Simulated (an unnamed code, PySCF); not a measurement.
In(F)(Cl)2(SH2) (Cl2FH2InS), SMILES S.[Cl][In]([F])[Cl] (of its parts, which are bonded in the computed structure), neutral, multiplicity 1. Atoms are numbered in the order given.

```xyz
7

In     0.3591     0.1324    -0.0172
F      0.7517     1.5324     1.3296
Cl     1.9053    -1.6126    -0.2498
Cl    -1.0851     0.8099    -1.7482
S     -1.5275    -0.5828     1.8799
H     -0.9701     0.5238     2.4426
H     -2.4643     0.1354     1.2135
```

Geometry: B3LYP-D3(BJ)/def2-SVP. The structure was generated by enumeration; whether it is a known compound was not checked. The def2 effective core potentials stand for the cores of In; spin–orbit coupling is left out.

Two levels are set side by side: PBE-D3(BJ)/def2-SVP (unnamed code) and B3LYP-D3(BJ)/def2-SVP (unnamed code). Each level has its own optimised geometry; the coordinates shown are those of the second. Frequencies come from the Hessian of PySCF at each geometry. Differences are taken from unrounded values.

```tsv
quantity	B3LYP-D3(BJ)	PBE-D3(BJ)	PBE-D3(BJ) minus B3LYP-D3(BJ)
mean bond length (Å)	2.027	2.038	0.011
bond In1–F2 (Å)	1.982	2.022	0.040
bond In1–Cl3 (Å)	2.343	2.346	0.003
bond In1–Cl4 (Å)	2.354	2.356	0.002
bond In1–S5 (Å)	2.769	2.745	-0.024
bond S5–H6 (Å)	1.361	1.395	0.034
bond S5–H7 (Å)	1.356	1.365	0.010
highest harmonic wavenumber (cm⁻¹)	2669	2609	-60
mean harmonic wavenumber (cm⁻¹)	639	621	-18
zero-point energy (kcal/mol)	13.71	13.32	-0.39
```

GGA bonds tend to be longer and softer than those of functionals with exact exchange. Differences between two approximate levels are no errors against the true value.
